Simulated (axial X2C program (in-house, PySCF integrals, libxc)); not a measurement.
**Excited states of LiAt by EOM-EE-CCSD**

Calculated with an axial X2C code built on PySCF integrals: two-component X2C with atomic mean-field Coulomb and Gaunt terms, Gaussian nuclei, basis At dyall-acv3z, Li dyall-acv3z with contracted cores.

R = 2.497 Å (near the PBE0 minimum at charge 0 of the determinant lowest at the starting distance; the state shown can have its own minimum elsewhere).

Vertical excitation energies from the closed-shell determinant state of LiAt:

```csv
Ω,excitation (eV),cm⁻¹,hole of the leading pair,particle of the leading pair,weight of the pair (for Ω = 0 its time-reversed partner can hold as much again),singles weight
2,3.451,27833,"85% At pπ, 8% Li pπ, 7% Li dπ","63% Li sσ, 18% Li pσ, 10% At sσ",0.95,0.96
1,3.497,28202,"85% At pπ, 8% Li pπ, 7% Li dπ","62% Li sσ, 19% Li pσ, 9% At sσ",0.94,0.95
0⁻,3.775,30446,"47% At pσ, 35% At pπ, 6% Li sσ","62% Li sσ, 18% Li pσ, 10% At sσ",0.47,0.96
1,3.799,30644,"48% At pσ, 34% At pπ, 6% Li sσ","62% Li sσ, 19% Li pσ, 10% At sσ",0.94,0.96
0⁺,3.977,32073,"43% At pσ, 39% At pπ","60% Li sσ, 21% Li pσ, 8% At sσ",0.47,0.95
0⁻,4.958,39987,"85% At pπ, 8% Li pπ, 7% Li dπ","74% Li pπ, 14% At dπ, 6% Li dπ",0.45,0.96
3,4.991,40254,"85% At pπ, 8% Li pπ, 7% Li dπ","75% Li pπ, 13% At dπ, 6% Li dπ",0.96,0.96
1,5.042,40669,"85% At pπ, 8% Li pπ, 7% Li dπ","76% Li pπ, 12% At dπ, 7% Li dπ",0.89,0.96
```

This point took 52 s on 1 thread of Arm Neoverse V2, on a shared host.

Reference electrons by ω block (each with its −ω partner): 1/2: 25, 3/2: 13, 5/2: 5, 7/2: 1. 18 electrons of LiAt correlated (inner shells frozen), 84 natural virtual spinors (a truncated set); levels can be off by some tenths of an eV. Roots sought by Ω: (0: 5, 1: 4, 2: 3, 3: 1); the list ends where they run out and leaves out roots under 60 % singles weight. The solver can skip a root, and states that need a further excitation, which the method places far too high, are missing though they may lie low or lowest. T1 of the reference 0.005 (Lee–Taylor). Number of frozen shells: At 5 s, 4 p, 2 d, 1 f; Li 1 s.
